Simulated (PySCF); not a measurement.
HF5OW, singlet, at a GFN2-xTB geometry (such geometries of metal compounds can be far from the true shape) (core potentials on W).

The PySCF input:
```python
from pyscf import gto, scf, dft

mol = gto.M(
    atom='''
W     0.006340   -0.013036    0.003011
F    -0.780811    1.605325   -0.370774
F     1.414361    0.932320    0.770313
F     0.842775    0.093800   -1.656488
F    -0.892907    0.009270    1.632683
F    -1.464493   -0.829250   -0.794119
O     0.783059   -1.609947    0.371842
H     1.196016   -2.458975    0.567938
''',
    basis='def2-sv(p)',
    ecp={'W': 'def2-sv(p)'},
    charge=0,
    spin=0,
    verbose=5,
)

mf = dft.RKS(mol)
mf.xc = 'pbe'
mf = mf.density_fit(auxbasis='def2-universal-jkfit')
mf.kernel()
```

**Question.** Estimate the Mulliken (on the basis functions themselves) charges in atom order that DF-PBE/def2-SV(P) run with PySCF returns for this input.

**Answer.** W1 1.74, F2 -0.30, F3 -0.32, F4 -0.32, F5 -0.32, F6 -0.32, O7 -0.57, H8 0.39

**Question.** Estimate the number of basis functions that DF-PBE/def2-SV(P) returns for this input.

**Answer.** 111

**Question.** What total energy does DF-PBE/def2-SV(P) give?

**Answer.** -641.414353 Ha

**Question.** Predict the HOMO energy from DF-PBE/def2-SV(P).

**Answer.** -9.56 eV

**Question.** Estimate the HOMO-LUMO gap that DF-PBE/def2-SV(P) returns for this input.

**Answer.** 4.73 eV
